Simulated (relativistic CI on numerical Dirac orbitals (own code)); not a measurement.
Forbidden lines of At⁷¹⁺

Computed by Dirac-Coulomb-Breit CI, KLI orbitals optimised for each configuration, model QED (radiative potential, 1s self-energy scaled to tabulated hydrogen-like ionisation energies), unscaled Slater integrals (own radial code, finite nucleus).

Configurations in the expansion (outside the closed core [Ne]): 3s2 3p2, 3s2 3p 3d, 3s 3p3, 3s2 3d2, 3p4, 3s 3p2 3d, 3p2 3d2, 3s 3p 3d2, 3p3 3d, 3s2 3d 4s, 3s2 3d 4p, 3s2 3p 4s, 3s 3p 3d 4s, 3p3 4s, 3s 3p 3d 4p, 3s2 3p 4p. Levels of other configurations are missing.

```
λ vac (Å)                Lower                 Upper  Type   A (s⁻¹)  E lower (eV)  E upper (eV)
   16.877     3s2 3p2 3P_1 [2]     3s2 3p2 1S_0 [15]    M1  3.37e+09        690.36       1424.99
   17.131     3s2 3p2 1D_2 [3]     3s2 3p2 1S_0 [15]    E2  1.97e+08        701.26       1424.99
   17.456     3s2 3p2 3P_1 [2]     3s2 3p2 3P_2 [14]    M1  1.56e+09        690.36       1400.63
   17.680     3s2 3p2 3P_0 [1]      3s2 3p2 1D_2 [3]    E2  6.70e+07          0.00        701.26
   17.728     3s2 3p2 1D_2 [3]     3s2 3p2 3P_2 [14]    M1  1.55e+09        701.26       1400.63
   17.959     3s2 3p2 3P_0 [1]      3s2 3p2 3P_1 [2]    M1  2.00e+09          0.00        690.36
   18.232  3s2 3p 3d 3F°_3 [9]  3s2 3p 3d 3F°_4 [26]    M1  1.54e+09       1133.41       1813.44
   19.297  3s 3p2 3d 3D_3 [12]   3s 3p2 3d 5D_4 [47]    M1  1.56e+09       1344.93       1987.43
```

Terms are leading LS components. Brackets give the number of a level in order of energy, since labels repeat. The list gives strong lines, with weight on those to low levels, among the lowest 200 of 552 levels, so that lines to higher ones, which can be the strongest, are missing. Levels whose partners in the same complex of configurations lie outside the list can be far off, and so can their lines. Rates are taken at the computed energies, electric ones in the length gauge.

At this charge energies of transitions that change n are usually good to better than 1 %, and those within a shell (Δn = 0) to a few per cent.

LS names give the leading component of a level, which can be under half, so a name can repeat, a term be missing and a line seem to break the LS rules.

Cost: the run behind this took 1.1 s on one thread (processor not recorded).
